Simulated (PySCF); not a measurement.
# Correlation energy of Al⁺ (aluminium, charge +1)

[Ne] 3d2, high-spin 3F determinant (an excited configuration). Computed with PySCF 2.14 in aug-cc-pV(Q+d)Z, with the non-relativistic Hamiltonian (point nucleus). Frozen: [Ne]; 2 electrons correlated.

With two correlated electrons CCSD is exact within the correlated space (frozen core and kept virtual orbitals).

```tsv
level	correlation energy (mhartree)
CCSD	-3.79
```

Diagnostics: T1 = 0.0066, D1 = 0.0094, largest double amplitude 0.128.

Task: Is a single reference adequate?

Result: Mostly. T1 lies below 0.03, but a double amplitude of this size points to a near-degeneracy that CCSD handles and MP2 describes poorly.
